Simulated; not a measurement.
Results of a calculation; reference values are marked as such.
All-electron atom: Rf+ in [Rn] 5f14 6d1 7s2.

Level of theory: scalar-relativistic Kohn-Sham, HCTH/407, spin-polarised, spherical densities, finite nucleus; open shells are filled with parallel spins first (spin-orbit coupling, left out, can overturn this in heavy ions); Fermi nuclear charge, rms radius 5.95 fm (estimated from 0.836 A^(1/3) + 0.57 fm) (a radial shooting solver on a logarithmic mesh with Libxc functionals).

Energy parts (eV):
total: -1047064.31
kinetic: 1309153.73
electron-nucleus: -2721150.56
Hartree: 381565.74
exchange-correlation: -16633.21

Orbitals (lengths in bohr, moments of r in powers of bohr; <r^-3> diverges for s and p1/2):
| orbital | occ. | eigenvalue (eV) | <r^-3> | <1/r> | <r> | <r^4> |
|---|---|---|---|---|---|---|
| 1s down | 1 | -157609.4 | - | 156.2 | 0.01124 | 9.877e-08 |
| 1s up | 1 | -157609.4 | - | 156.2 | 0.01124 | 9.877e-08 |
| 2s up | 1 | -30997.98 | - | 36.91 | 0.04713 | 0.00001263 |
| 2s down | 1 | -30997.96 | - | 36.91 | 0.04713 | 0.00001263 |
| 2p up | 3 | -24440.38 | 81650 | 28.36 | 0.04576 | 0.00001337 |
| 2p down | 3 | -24440.36 | 81650 | 28.36 | 0.04576 | 0.00001337 |
| 3s up | 1 | -8133.971 | - | 13.40 | 0.1222 | 0.0004447 |
| 3s down | 1 | -8133.968 | - | 13.40 | 0.1222 | 0.0004447 |
| 3p up | 3 | -6361.331 | 20820 | 11.05 | 0.1295 | 0.0005941 |
| 3p down | 3 | -6361.329 | 20820 | 11.05 | 0.1295 | 0.0005941 |
| 3d up | 5 | -5108.978 | 2031 | 10.08 | 0.1186 | 0.0004686 |
| 3d down | 5 | -5108.969 | 2031 | 10.08 | 0.1186 | 0.0004686 |
| 4s up | 1 | -2224.223 | - | 5.878 | 0.2614 | 0.008472 |
| 4s down | 1 | -2224.213 | - | 5.878 | 0.2614 | 0.008472 |
| 4p up | 3 | -1647.958 | 5840 | 4.967 | 0.2874 | 0.01272 |
| 4p down | 3 | -1647.948 | 5840 | 4.967 | 0.2874 | 0.01272 |
| 4d up | 5 | -1170.421 | 531.5 | 4.472 | 0.2966 | 0.01550 |
| 4d down | 5 | -1170.409 | 531.5 | 4.472 | 0.2966 | 0.01550 |
| 4f up | 7 | -699.8006 | 123.8 | 4.130 | 0.2846 | 0.01501 |
| 4f down | 7 | -699.7901 | 123.8 | 4.130 | 0.2846 | 0.01501 |
| 5s up | 1 | -533.8986 | - | 2.748 | 0.5248 | 0.1320 |
| 5s down | 1 | -533.8744 | - | 2.748 | 0.5248 | 0.1320 |
| 5p up | 3 | -346.4628 | 1564 | 2.306 | 0.5991 | 0.2300 |
| 5p down | 3 | -346.4478 | 1563 | 2.306 | 0.5991 | 0.2300 |
| 5d up | 5 | -179.3894 | 121.1 | 1.946 | 0.6869 | 0.4283 |
| 5d down | 5 | -179.3801 | 121.1 | 1.946 | 0.6869 | 0.4279 |
| 6s up | 1 | -86.4530 | - | 1.175 | 1.139 | 3.011 |
| 6s down | 1 | -86.2765 | - | 1.177 | 1.136 | 2.979 |
| 6p up | 3 | -42.4628 | 243.4 | 0.8937 | 1.450 | 8.443 |
| 6p down | 3 | -41.9965 | 246.9 | 0.8989 | 1.442 | 8.247 |
| 5f up | 7 | -27.0106 | 16.55 | 1.415 | 0.9346 | 2.203 |
| 5f down | 7 | -26.9096 | 16.63 | 1.418 | 0.9308 | 2.136 |
| 7s up | 1 | -12.8095 | - | 0.4177 | 3.004 | 154.7 |
| 7s down | 1 | -12.0276 | - | 0.4066 | 3.087 | 175.9 |
| 6d up | 1 | -9.8789 | 7.537 | 0.5304 | 2.411 | 85.28 |
| 6d down | 0 | -9.0543 | 7.502 | 0.5254 | 2.459 | 97.94 |
| 7p up | 0 | -6.5714 | 21.57 | 0.2885 | 4.280 | 630.4 |
| 7p down | 0 | -6.3222 | 18.32 | 0.2760 | 4.416 | 695.3 |

The highest occupied level is 6d up at -9.879 eV. Summed over all electrons, <r^2> = 71.14 bohr^2, which gives a Langevin (diamagnetic) susceptibility term of -56.3 x 10^-6 cm^3/mol. The spin density at the nucleus is 16.36 e/bohr^3 (1s 0.12, 2s -0.83, 3s 0.35, 4s 0.27, 5s 0.82, 6s -25.73, 7s 41.35). The density falls to 0.001 e/bohr^3 at r = 4.56 bohr. Spin moment in Bohr magnetons: 1. The electron density at the nucleus is 1.949e+07 e/bohr^3 (large components only).

The calculation behind this took 0.53 s of wall time on one thread (processor not recorded).
